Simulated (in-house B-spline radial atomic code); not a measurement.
Ionising Bk LXX (Bk69+) with different functionals

Computed with an all-electron radial atomic-structure program (B-spline basis): scalar-relativistic (spin-free X2C) Hamiltonian, Fermi nucleus of rms radius 5.81532 fm, spin-polarised at highest spin, spherical fractional occupations for the functionals. The ionisation energy is the difference of two self-consistent energies, [Ar] 3d10 → [Ar] 3d9, without Breit or QED terms; ε is the level of the shell that loses the electron (its least bound occupied spin orbital). There is no spin-orbit coupling in this Hamiltonian.

Hybrids are left out here: with spherical fractional occupations of an open shell their exact exchange keeps a self-interaction that integer-occupation calculations don't have.

| method | rung | ΔSCF (eV) | -ε(3d) (eV) |
| --- | --- | --- | --- |
| OLYP | GGA | ? | ? |
| BLYP | GGA | 8594.8 | 8504.4 |
| PBEsol | GGA | 8593.9 | 8503.6 |
| PW91 | GGA | 8595.5 | 8505.2 |
| BP86 | GGA | ? | ? |

(1) What does OLYP give?

(2) What does BP86 give?

(3) How do they compare with the NIST value?

Results:

(1) ΔSCF 8603.9 eV, and -ε(3d) = 8513.7 eV.

(2) ΔSCF 8595.5 eV, and -ε(3d) = 8505.1 eV.

(3) NIST lists 8500 eV ± 50 (tabulated theory, ground level to ground level). Errors run from +93.9 to +103.9 eV. The correlated functionals all miss on the same side by more than they spread, so the cause is common to them (spin-orbit coupling, Breit-QED terms, multiplet and fine-structure energies, or a listed next ion that isn't the cheapest removal here) and closeness doesn't rank the functionals.

Run times: 5 timed runs behind this needed 0.13 to 0.15 s of wall time each (median 0.13 s), on one thread (processor not recorded).
